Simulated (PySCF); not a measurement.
How PBE and PBE0 compare on the dipole moment of molecules with a metal or metalloid centre.

Values in D, from PySCF. Where two bases are given, the first is that of PBE. PBE0 is a level with its own limits.

```json
[
 {"system": "B(CCH)(Cl)2 singlet", "basis": "def2-TZVP", "PBE": "1.54", "PBE0": "1.66", "PBE − PBE0": "-0.12"},
 {"system": "B(Me)2(SiMe3) singlet", "basis": "def2-SVP", "PBE": "0.64", "PBE0": "0.67", "PBE − PBE0": "-0.04"},
 {"system": "Si(CCH)3(OMe) singlet", "basis": "def2-TZVP", "PBE": "1.03", "PBE0": "1.10", "PBE − PBE0": "-0.07"},
 {"system": "Ga(H)(Me)2(HOMe) singlet", "basis": "def2-TZVP", "PBE": "4.06", "PBE0": "4.14", "PBE − PBE0": "-0.08"},
 {"system": "Ga(Me)2(Ph) singlet", "basis": "def2-SVP", "PBE": "0.05", "PBE0": "0.09", "PBE − PBE0": "-0.04"},
 {"system": "Al(H)2(F)(NH3) singlet", "basis": "def2-TZVP", "PBE": "5.63", "PBE0": "5.71", "PBE − PBE0": "-0.08"},
 {"system": "F[SiH2][Ge]([Cl])([Cl])[Cl] singlet", "basis": "def2-TZVP", "PBE": "2.24", "PBE0": "2.34", "PBE − PBE0": "-0.10"},
 {"system": "C[SiH2][NH][Ge]([CH3])([CH3])[CH3] singlet", "basis": "def2-SVP", "PBE": "1.15", "PBE0": "1.14", "PBE − PBE0": "0.02"},
 {"system": "Si(OH)(SH) singlet", "basis": "def2-TZVP", "PBE": "0.77", "PBE0": "0.73", "PBE − PBE0": "0.04"},
 {"system": "In(H)(Me)2(OMe2) singlet", "basis": "def2-SVP", "PBE": "3.46", "PBE0": "3.53", "PBE − PBE0": "-0.07"},
 {"system": "Ga(NH2)2(NMe2) singlet", "basis": "def2-TZVP", "PBE": "1.66", "PBE0": "1.79", "PBE − PBE0": "-0.13"},
 {"system": "In(SiH3)3 singlet", "basis": "def2-TZVP", "PBE": "0.13", "PBE0": "0.15", "PBE − PBE0": "-0.02"},
 {"system": "CO[Si](OC)(OC)[S][GeH3] singlet", "basis": "def2-SVP", "PBE": "2.24", "PBE0": "2.29", "PBE − PBE0": "-0.05"},
 {"system": "Sn(Vi)2(OMe)(NH2) singlet", "basis": "def2-SVP", "PBE": "1.45", "PBE0": "1.64", "PBE − PBE0": "-0.19"},
 {"system": "Be(SMe)(OSiH3) singlet", "basis": "def2-TZVP", "PBE": "1.39", "PBE0": "1.44", "PBE − PBE0": "-0.04"},
 {"system": "Ga(NH2)3 singlet", "basis": "def2-TZVP", "PBE": "0.50", "PBE0": "0.54", "PBE − PBE0": "-0.03"},
 {"system": "CO[Si](OC)(OC)[O][GeH3] singlet", "basis": "def2-SVP", "PBE": "1.28", "PBE0": "1.35", "PBE − PBE0": "-0.07"},
 {"system": "Bi(F)(OH)2 singlet", "basis": "def2-TZVP", "PBE": "1.44", "PBE0": "1.67", "PBE − PBE0": "-0.23"},
 {"system": "Sn(Me)(OMe)(NH2)2 singlet", "basis": "def2-TZVP", "PBE": "1.33", "PBE0": "1.40", "PBE − PBE0": "-0.07"},
 {"system": "Sr(F)2 singlet", "basis": "def2-TZVP", "PBE": "5.90", "PBE0": "6.17", "PBE − PBE0": "-0.27"},
 {"system": "Si(H)2(Cl)2 singlet", "basis": "def2-TZVP", "PBE": "1.10", "PBE0": "1.21", "PBE − PBE0": "-0.11"},
 {"system": "Al(Me)2(Cl) singlet", "basis": "def2-TZVP", "PBE": "2.02", "PBE0": "2.10", "PBE − PBE0": "-0.08"},
 {"system": "cyclotrisilazane singlet", "basis": "def2-TZVP", "PBE": "0.14", "PBE0": "0.10", "PBE − PBE0": "0.05"},
 {"system": "selenophene singlet", "basis": "def2-TZVP", "PBE": "0.29", "PBE0": "0.39", "PBE − PBE0": "-0.10"}
]
```

The mean difference from PBE0 is -0.08 D (median -0.07) and the mean absolute one 0.09 D (median 0.07); PBE lies above in 3 and below in 21 of 24 cases. It is closest for C[SiH2][NH][Ge]([CH3])([CH3])[CH3] singlet (0.02), In(SiH3)3 singlet (-0.02), Ga(NH2)3 singlet (-0.03) and furthest off for Sr(F)2 singlet (-0.27), Bi(F)(OH)2 singlet (-0.23), Sn(Vi)2(OMe)(NH2) singlet (-0.19).
